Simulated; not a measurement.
A set of 12 reactions (ligand exchange), with CCSD(T)/CBS values in kJ/mol:

| reaction | ΔE |
| --- | --- |
| `CO[SiH2][SeH]` + `N[SiH3]` → `[SiH3]N[SiH2][SeH]` + CH₃OH | 25.2 |
| `F[SiH2][NH][AlH2]` + `O[SiH2]O` → `O[SiH2][O][AlH2]` + `N[SiH2]F` | -56.4 |
| `[CH3][AlH][CH]=O` + HBr → `[CH3][AlH][Br]` + `C=O` | -193.4 |
| `O[SiH]([SiH3])O[SiH3]` + `[OH][Ge][F]` → `[F][Ge][O][SiH3]` + `O[SiH](O)[SiH3]` | 4.9 |
| `N#CBCl` + `[SiH3][SeH]` → `[SiH3][Se]BCl` + `C#N` | -37.4 |
| `O[SiH2]/C=C\[SiH](O)O` + `CN[SiH2]F` → `CN([SiH2]F)[SiH](O)O` + `C=C[SiH2]O` | -67.0 |
| `BC1C[SiH2]1` + `CBS` → `BSBC` + `C1C[SiH2]1` | -6.8 |
| `N[SiH2][Al]([OH])[Cl]` + `SS` → `N[SiH2]SS` + `[OH][AlH][Cl]` | -78.0 |
| `CO[BH][ZnH]` + `BS` → `B[S][ZnH]` + `BOC` | -126.2 |
| `NC([SiH3])N[SiH3]` + `NC(O)O` → `OC(O)N[SiH3]` + `NCN[SiH3]` | -65.9 |
| `C[Si@H](O)[Si@H](O)F` + `[SH][GeH3]` → `O[SiH](F)[S][GeH3]` + `C[SiH2]O` | -91.8 |
| `[CH3][MgH]` + H₂S → `[MgH][SH]` + CH₄ | -153.9 |

Gas-phase electronic energies from the program, PBE0-D4/def2-TZVP geometries. CCSD(T)/CBS is the MP2 limit (def2-TZVPP, def2-QZVPP) plus CCSD(T) − MP2 in def2-TZVPP, frozen cores. This one scheme is used for every species. Functionals use def2-TZVPP. B3LYP here is the variant with VWN-RPA as its local correlation; programs differ in this. For Br, Ge, Mg, Se outer-core shells are correlated without core-valence functions, which leaves a few kJ/mol of doubt a bond. Scalar relativity is left out up to krypton. One conformer a species, not always the lowest.

Q: Give the mean, mean absolute and largest difference (level minus CCSD(T)/CBS, kJ/mol) for: r2SCAN-D4, B3LYP-D4, ωB97X-V, ωB97M-V, B2PLYP, PBE0, B3LYP, HF/def2-TZVPP, CCSD/def2-TZVPP, CCSD(T)/def2-TZVPP, MP2/def2-QZVPP, SCS-MP2/def2-QZVPP, MP2/CBS(def2), CCSD/CBS(def2). (Best estimate.)

A: Computed: 
```
             level  mean  mean absolute  largest
         r2SCAN-D4   1.8            3.1     -6.5
          B3LYP-D4   3.3            4.3      9.9
           ωB97X-V   1.9            3.2      7.7
           ωB97M-V   1.5            2.4      7.5
            B2PLYP   1.0            3.8      9.8
              PBE0   4.3            4.9     11.8
             B3LYP   4.1            7.3     16.5
     HF/def2-TZVPP  -7.3           12.4    -24.8
   CCSD/def2-TZVPP   0.5            2.6      5.9
CCSD(T)/def2-TZVPP   1.3            1.7      4.5
    MP2/def2-QZVPP  -3.7            4.1    -11.0
SCS-MP2/def2-QZVPP  -2.8            3.6     -6.8
     MP2/CBS(def2)  -4.2            4.5    -12.4
    CCSD/CBS(def2)  -0.8            1.8     -3.9
```

The largest T1 diagnostic in the set is 0.017, for `B[S][ZnH]` (customary mark 0.02).

CCSD(T)/CBS is a level of theory with its own doubt, and the functionals carry their triple-zeta basis error, so these figures describe this set and don't rank the functionals.

Wall times of runs on species here (2 to 15 atoms): PBE0-D4/def2-TZVPP single point (48 runs), 0.25 to 15 s each on 2 to 4 threads, plus one NVIDIA H100 GPU for 3 of the runs; B97M-V/def2-TZVPP single point (40 runs), 0.55 to 22 s each on 2 to 4 threads; CCSD(T)/def2-QZVPP single point (15 runs), 3.6 s to 3.2 min each on 2 to 4 threads, plus one NVIDIA H100 GPU for 3 of the runs; PBE0-D4/def2-TZVP vibrational analysis (40 runs), 1.7 s to 4 min each on 2 to 4 threads, plus one NVIDIA H100 GPU for 3 of the runs. They ran on various AMD EPYC, Arm Neoverse and Intel Xeon processors (where recorded). Some hosts and some GPUs were shared, so the times are rough. The program was a development build.
